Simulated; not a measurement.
Values are calculated unless marked as measured or tabulated.
Correlation energies from several functionals, in hartree. Species: Ra+ [Rn] 7s1; H 1s1. Level of theory: non-relativistic Kohn-Sham, LDA (Slater exchange, Perdew-Wang correlation), spin-polarised, spherical densities, point nucleus (a radial shooting solver on a logarithmic mesh with Libxc functionals). Every spin shell is full or empty, so the densities are truly spherical. Functionals are evaluated on that one density, not self-consistently.

| functional | Ra+ | H |
|---|---|---|
| PW92 | -9.1480 | -0.021698 |
| VWN5 | -9.1842 | -0.021658 |
| PZ | -9.1588 | -0.021838 |
| Wigner | -4.6799 | 0 |
| PBEsol | -6.0448 | -0.0076615 |
| LYP | -4.7332 | 0 |
| P86 | -6.0774 | -0.0026280 |
| PW91 | -5.7962 | -0.0063152 |
| AM05 | -8.6322 | -0.018959 |
| TPSS | -5.3998 | 0 |
| SCAN | -5.4419 | 0 |
| r2SCAN | -5.4624 | 0 |
| Tao-Mo | -5.2862 | 0 |

Time and hardware: of two timed runs behind this, the shorter took 0.1 s of wall time and the longer 0.47 s, on one thread (processor not recorded).
